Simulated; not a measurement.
`C=CCN[SiH3]` + `[GeH3][SeH]` → `C=C[Se][GeH3]` + `CN[SiH3]`  (substitution at a C–C bond)

Program: an electronic-structure code. Geometries: PBE0-D4/def2-TZVP. ΔE: electronic, gas phase. CCSD(T)/CBS adds triple-zeta CCSD(T) − MP2 to the extrapolated MP2 energy (def2 sets, frozen cores). Functionals use def2-TZVPP. For Ge, Se outer-core shells are correlated without core-valence functions, which leaves a few kJ/mol of doubt a bond. Scalar relativity is left out up to krypton. Each species was taken in one conformer, which may not be the lowest.

`C=CCN[SiH3]`:

Z-matrix (Å, degrees):
```
C
C 1 1.496
N 1 1.451 2 113.2
H 1 1.097 2 109.4 3 123.7
H 1 1.097 2 109.5 3 -120.3
C 2 1.325 1 124.2 3 -121.1
H 2 1.088 1 115.8 3 57.2
Si 3 1.717 1 123.8 2 -95.9
H 3 1.008 1 112.9 2 58.3
H 6 1.086 2 121.2 1 -1.1
H 6 1.084 2 121.9 1 179.2
H 8 1.495 3 115.4 1 65.3
H 8 1.485 3 107.4 1 -174.3
H 8 1.488 3 108.5 1 -54.2
```

`[GeH3][SeH]`:

```xyz
6

Ge   -0.451   -0.370   -0.141
Se    0.771    1.178    1.149
H     0.358   -1.659   -0.340
H    -1.718   -0.651    0.675
H    -0.813    0.238   -1.504
H     1.854    1.263    0.161
```

`C=C[Se][GeH3]`:

Cartesian coordinates in Å:
```
C 1.653 1.388 0.770
C 0.803 0.793 -0.052
Se 0.844 -1.078 -0.408
Ge -1.488 -1.388 -0.460
H 1.644 2.467 0.881
H 2.384 0.833 1.347
H 0.075 1.360 -0.623
H -2.101 -0.305 -1.363
H -1.726 -2.787 -1.043
H -2.087 -1.283 0.951
```

`CN[SiH3]`:

```xyz
10

C     0.837   -0.411   -1.041
N     0.484    0.435    0.078
Si   -0.933    0.202    1.017
H     1.917   -0.402   -1.211
H     0.557   -1.444   -0.819
H     0.343   -0.131   -1.981
H     0.848    1.372    0.007
H    -0.936   -1.192    1.535
H    -2.224    0.389    0.283
H    -0.893    1.183    2.132
```

```tsv
level	ΔE (kcal/mol)	difference from CCSD(T)/CBS
r2SCAN-D4	3.3	-0.2
r2SCAN0-D4	4.1	0.6
ωB97X-V	4.3	0.8
PBE	2.8	-0.7
PBE0	3.8	0.3
r2SCANh	3.6	0.1
BHLYP	4.8	1.3
CCSD/def2-TZVPP	4.1	0.6
MP2/def2-QZVPP	2.4	-1.1
CCSD/CBS(def2)	4.1	0.6
CCSD(T)/CBS	3.5	0
```

Largest T1 diagnostic among the species: 0.011.

At CCSD(T), def2-SVP lies +3.5 kcal/mol from the extrapolated value and def2-TZVPP +0.1 kcal/mol. From BLYP to BHLYP (50 % exact exchange), in def2-TZVPP and without D4, ΔE moves by +2.2 kcal/mol. In def2-TZVPP, CCSD(T) changes the Hartree–Fock value by −2.3 kcal/mol (the triples alone add −0.5 kcal/mol) and MP2 changes it by −3.5 kcal/mol.

CCSD(T)/CBS has its own doubt, a few kJ/mol and more with outer-core shells, so smaller differences from it don't rank the levels.

Wall-clock times of runs on species here (6 to 14 atoms): PBE0-D4/def2-TZVPP single point (4 runs), 2.5 to 5.5 s each; r2SCAN-D4/def2-TZVPP single point (4 runs), 3.8 to 7.5 s each; CCSD(T)/def2-SVP single point (4 runs), 2.9 to 13 s each; MP2/def2-QZVPP single point (4 runs), 12 to 49 s each; PBE0-D4/def2-TZVP relaxation (4 runs), 11 to 67 s each; PBE0-D4/def2-TZVP vibrational analysis (4 runs), 59 s to 4.2 min each. They ran on 2 to 4 threads of Arm Neoverse N1 (where recorded). Some hosts were shared, so the times are rough. The program was a development build.
